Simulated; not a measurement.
Isolated molecules relaxed with PBE0-D4/def2-TZVP; ΔE leaves out vibrations. CBS: MP2 limit from def2 TZ/QZ plus the TZ coupled-cluster correction, frozen cores. This one scheme is used for every species. Functionals use def2-TZVPP. B3LYP here is the variant with VWN-RPA as its local correlation; programs differ in this. For Sc outer-core shells are correlated without core-valence functions, which leaves a few kJ/mol of doubt a bond. Scalar relativity is left out up to krypton. Each species was taken in one conformer, which may not be the lowest.

`[CH3][Sc]([NH2])[NH2]` + CH₄ → `[CH3][Sc]([CH3])[NH2]` + NH₃  (formal exchange of groups at the Sc–N bond)

```tsv
level	ΔE (kcal/mol)
revPBE-D4	30.6
BLYP-D4	32.3
r2SCAN	31.3
B3LYP	31.8
```

What does CCSD(T)/CBS give? (An estimate is asked.)

The calculation gave: +30.1 kcal/mol. The listed levels differ from it by 0.5, 2.2, 1.2, 1.7 kcal/mol.

Largest T1 diagnostic among the species: 0.014.

Leaving LDA and LC-ωPBE aside and taking each functional with its dispersion term where it has one, the values, not all of them listed here, spread over 2.2 kcal/mol, from HSE06-D4 to BLYP-D4. At CCSD(T), def2-SVP lies +2.5 kcal/mol from the extrapolated value and def2-TZVPP +1.1 kcal/mol.

CCSD(T)/CBS has its own doubt, a few kJ/mol and more with outer-core shells, so smaller differences from it don't rank the levels.

Wall-clock times of runs on species here (4 to 12 atoms): revPBE-D4/def2-TZVPP single point (4 runs), 0.25 to 2.7 s each; CCSD(T)/def2-TZVPP single point (4 runs), 0.55 s to 4.2 min each. They ran on 2 to 4 threads of various AMD EPYC and Arm Neoverse processors (where recorded). Some hosts were shared, so the times are rough. The program was a development build.
